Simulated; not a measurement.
`CCCCCCCCCCO` + `FBS` → `OCB(F)S` + `CCCCCCCCC`  (formal exchange of groups at a C–C bond)

Gas-phase electronic energies from the program, PBE0-D4/def2-TZVP geometries. CCSD(T)/CBS is the MP2 limit (def2-TZVPP, def2-QZVPP) plus CCSD(T) − MP2 in def2-TZVPP, frozen cores. This one scheme is used for every species. DFT in def2-TZVPP. B3LYP here is the variant with VWN-RPA as its local correlation; programs differ in this. One conformer a species, not always the lowest.

`CCCCCCCCCCO`:

Cartesian coordinates in Å:
```
C 2.982 0.245 -1.505
C 2.537 -1.204 -1.628
C 1.105 -1.449 -1.168
C 0.051 -0.791 -2.046
C -1.383 -1.089 -1.621
C -1.750 -0.619 -0.218
C -1.629 0.884 -0.022
C -2.076 1.369 1.353
C -1.285 0.799 2.526
C 0.193 1.135 2.483
O 0.908 0.609 3.582
H 2.884 0.596 -0.473
H 4.028 0.364 -1.796
H 2.389 0.908 -2.139
H 3.210 -1.834 -1.038
H 2.644 -1.535 -2.668
H 1.006 -1.097 -0.134
H 0.914 -2.528 -1.138
H 0.207 0.292 -2.071
H 0.190 -1.135 -3.078
H -2.069 -0.628 -2.341
H -1.554 -2.170 -1.687
H -1.129 -1.143 0.515
H -2.782 -0.922 -0.003
H -0.597 1.201 -0.205
H -2.232 1.390 -0.785
H -3.134 1.122 1.491
H -2.014 2.463 1.380
H -1.706 1.196 3.458
H -1.396 -0.288 2.578
H 0.662 0.699 1.597
H 0.325 2.225 2.411
H 0.499 0.934 4.387
```

`FBS`:

Cartesian coordinates in Å:
```
F 0.878 0.595 1.439
B 0.202 -0.046 0.500
S -0.126 0.818 -1.038
H -0.165 -1.164 0.700
H -0.790 -0.202 -1.602
```

`OCB(F)S`:

Cartesian coordinates in Å:
```
O -0.019 -0.542 1.818
C -0.047 0.301 0.684
B 0.051 -0.445 -0.694
F -0.027 -1.775 -0.699
S 0.222 0.355 -2.298
H -0.257 -1.432 1.546
H 0.778 1.019 0.774
H -0.964 0.914 0.680
H 0.264 1.606 -1.809
```

`CCCCCCCCC`:

Z-matrix (Å, degrees):
```
C
C 1 1.520
H 1 1.093 2 111.8
H 1 1.092 2 111.2 3 -120.0
H 1 1.094 2 111.1 3 120.0
C 2 1.525 1 113.9 3 -64.3
H 2 1.095 1 109.2 3 174.3
H 2 1.095 1 109.5 3 59.0
C 6 1.524 2 115.2 1 58.7
H 6 1.096 2 108.8 1 -178.7
H 6 1.096 2 108.8 1 -63.6
C 9 1.519 6 114.3 2 59.2
H 9 1.096 6 108.7 2 -178.9
H 9 1.096 6 109.8 2 -63.8
C 12 1.522 9 112.9 6 176.0
H 12 1.093 9 109.9 6 -61.1
H 12 1.098 9 109.4 6 54.6
C 15 1.530 12 114.6 9 176.3
H 15 1.096 12 108.1 9 -61.2
H 15 1.098 12 109.4 9 53.2
C 18 1.525 15 115.0 12 -94.3
H 18 1.097 15 109.2 12 29.1
H 18 1.094 15 109.3 12 144.4
C 21 1.520 18 115.3 15 60.5
H 21 1.097 18 108.6 15 -62.3
H 21 1.095 18 108.5 15 -176.9
H 24 1.093 21 110.9 18 176.2
H 24 1.094 21 111.3 18 56.3
H 24 1.093 21 111.8 18 -64.1
```

(1) Is it downhill or uphill in electronic energy at CCSD(T)/CBS, and by how much? (Estimate.)

(2) What do these levels give: PBE-D4, ωB97X-V, PBE, B3LYP, MP2/def2-QZVPP, MP2/CBS(def2)? (Estimate.)

Largest T1 diagnostic among the species: 0.014.

## Answers

(1) Computed: Downhill: ΔE = -4.5 kcal/mol.

(2) The calculation gave: PBE-D4 -6.2, ωB97X-V -4.9, PBE -6.9, B3LYP -6.7, MP2/def2-QZVPP -4.0, MP2/CBS(def2) -4.2 kcal/mol.

The D4 term adds +0.9 kcal/mol with B3LYP and +0.7 kcal/mol with PBE0; it sums over pairs of atoms, weighted by their polarisabilities, and B3LYP, whose exchange is more repulsive, gets the larger term. In def2-TZVPP, CCSD(T) changes the Hartree–Fock value by +1.0 kcal/mol (the triples alone add +0.2 kcal/mol) and MP2 changes it by +1.3 kcal/mol.

Wall times of runs on species here (5 to 33 atoms): PBE-D4/def2-TZVPP single point (4 runs), 0.7 to 9.5 s each on 2 to 10 threads, plus one NVIDIA H100 GPU for 2 of the runs; PBE0-D4/def2-TZVPP single point (4 runs), 0.65 to 13 s each on 2 to 10 threads, plus one NVIDIA H100 GPU for 2 of the runs; MP2/def2-QZVPP single point (3 runs), 7.5 to 37 s each on 2 to 10 threads, plus one NVIDIA H100 GPU for 2 of the runs; PBE0-D4/def2-TZVP relaxation (4 runs), 3.8 to 90 s each on 2 to 10 threads, plus one NVIDIA H100 GPU for 2 of the runs; CCSD(T)/def2-TZVPP single point (4 runs), 4.3 s to 3.4 min each on 2 to 10 threads, plus one NVIDIA H100 GPU for 2 of the runs; CCSD(T)/def2-QZVPP single point, 3.1 min on 2 threads. They ran on AMD EPYC 7R13 or Arm Neoverse V1 (where recorded). Some hosts and some GPUs were shared, so the times are rough. The program was a development build.
